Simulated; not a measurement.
Reaction (ligand exchange at a Ga–C bond): `[CH3][GaH][CH2]Br` + NH₃ → `[CH3][GaH][NH2]` + `CBr`

Isolated molecules relaxed with PBE0-D4/def2-TZVP; ΔE leaves out vibrations. CCSD(T)/CBS adds triple-zeta CCSD(T) − MP2 to the extrapolated MP2 energy (def2 sets, frozen cores). This one scheme is used for every species. Functionals use def2-TZVPP. B3LYP here is the variant with VWN-RPA as its local correlation; programs differ in this. For Br, Ga outer-core shells are correlated without core-valence functions, which leaves a few kJ/mol of doubt a bond. Scalar relativity is left out up to krypton. Each species was taken in one conformer, which may not be the lowest. Close contacts that the SMILES don't draw, and that count in the energies: Br···Ga 2.83 Å in `[CH3][GaH][CH2]Br`.

```csv
level,ΔE (kJ/mol),difference from CCSD(T)/CBS
PBE-D4,-51.7,1.3
r2SCAN-D4,-55.0,-2.0
PBE0-D4,-52.7,0.3
B3LYP-D4,-58.2,-5.2
ωB97X-V,-59.2,-6.2
ωB97M-V,-54.9,-1.9
B2PLYP,-61.6,-8.6
PBE,-55.6,-2.6
r2SCAN,-56.0,-3.0
PBE0,-56.3,-3.3
B3LYP,-64.4,-11.4
HF/def2-TZVPP,-69.9,-16.9
MP2/def2-TZVPP,-54.2,-1.2
SCS-MP2/def2-TZVPP,-58.3,-5.3
CCSD/def2-TZVPP,-56.8,-3.8
CCSD(T)/def2-TZVPP,-54.1,-1.1
HF/def2-QZVPP,-71.2,-18.2
MP2/def2-QZVPP,-54.1,-1.1
SCS-MP2/def2-QZVPP,-58.4,-5.4
HF/CBS(def2),-71.3,-18.3
MP2/CBS(def2),-53.2,-0.2
CCSD/CBS(def2),-55.8,-2.8
CCSD(T)/CBS,-53.0,0
```

Largest T1 diagnostic among the species: 0.013.

In def2-TZVPP, CCSD(T) changes the Hartree–Fock value by +15.8 kJ/mol (the triples alone add +2.8 kJ/mol) and MP2 changes it by +15.7 kJ/mol. The D4 term adds +6.2 kJ/mol with B3LYP and +3.5 kJ/mol with PBE0; it sums over pairs of atoms, weighted by their polarisabilities, and B3LYP, whose exchange is more repulsive, gets the larger term.

CCSD(T)/CBS has its own doubt, a few kJ/mol and more with outer-core shells, so smaller differences from it don't rank the levels.

Wall-clock times of runs on species here (4 to 10 atoms): PBE-D4/def2-TZVPP single point (4 runs), 1.1 to 3.3 s each on 2 to 4 threads; B97M-V/def2-TZVPP single point (3 runs), 1.2 to 11 s each on 2 threads; CCSD(T)/def2-QZVPP single point, 10 s on 2 threads; CCSD(T)/def2-TZVPP single point (4 runs), 1.6 s to 5.3 min each on 2 to 4 threads. They ran on AMD EPYC 7R13 or Arm Neoverse V1 (where recorded). Some hosts were shared with other jobs. The program was a development build.
